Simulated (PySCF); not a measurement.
C$_{8}$H$_{9}$, charge +1, singlet, geometry from GFN2-xTB (a state made from the parent by changing its charge); PySCF with M06L/3-21G.

This input is right and runs as meant.

PySCF was given this input:
```python
from pyscf import gto, scf, dft

mol = gto.M(
    atom='''
C     2.96630192   -0.18239839    0.33901640
C     1.49909473   -0.08997287    0.20555218
C     0.80282385   -0.16414967   -1.04308703
C    -0.56080538   -0.07822038   -1.19432496
C    -1.41522483    0.09389065   -0.11122668
C    -2.89284472    0.19129128   -0.19272199
C    -0.79570336    0.17616973    1.16783160
C     0.51513597    0.07047083    1.08054290
H     3.44044816   -0.34368133   -0.62432646
H     3.22738865   -1.00467227    1.00501912
H     3.35699440    0.73691049    0.77566619
H     1.45174738   -0.29773502   -1.89824231
H    -0.97660257   -0.14730650   -2.18924576
H    -3.24831838    1.12135221    0.24874864
H    -3.36535639   -0.63045357    0.34467698
H    -3.21426591    0.15506552   -1.23038710
H    -1.38470460    0.30803328    2.05859603
''',
    basis='3-21g',
    charge=1,
    verbose=4,
)

mf = dft.RKS(mol)
mf.xc = 'm06l'
mf.kernel()
```

It converges to -308.19415 Eh.

Edit:
```diff
 mf = dft.RKS(mol)
-mf.xc = 'm06l'
+mf.functional = 'm06l'
 mf.kernel()
```

Problem. Predict the outcome of the edited job.

Solution. The functional was set on a name that is no attribute, so the default LDA ran. The run ends without an error, but with the wrong result: -305.33848 Eh against -308.19415 Eh for the correct input (2.86 Eh). Signs: functional in use LDA,VWN in place of m06l.

Edit:
```diff
     basis='3-21g',
-    charge=1,
 )
```

Problem. Predict the outcome of the edited job.

Solution. The charge was left out. The program stops before any SCF cycle: `RuntimeError: Electron number 57 and spin 0 are not consistent`.

Edit:
```diff
 mf.xc = 'm06l'
+mf.max_cycles = 200
+mf.conv_tol = 1e-2
 mf.kernel()
```

Problem. Predict the outcome of the edited job.

Solution. mf.max_cycles is no attribute (max_cycle is), and conv_tol is loose. The run ends without an error, but with the wrong result: -308.19342 Eh against -308.19415 Eh for the correct input (0.455 kcal/mol).

Edit:
```diff
 mf = dft.RKS(mol)
-mf.xc = 'm06l'
+mf0 = mf
+mf = mf0.density_fit(auxbasis='def2-universal-jkfit')
+mf0.xc = 'm06l'
 mf.kernel()
```

Problem. Predict the outcome of the edited job.

Solution. xc was set on the first object after density_fit() had made a second one. The run ends without an error, but with the wrong result: -305.33891 Eh against -308.19415 Eh for the correct input (2.86 Eh). Signs: functional in use LDA,VWN in place of m06l.
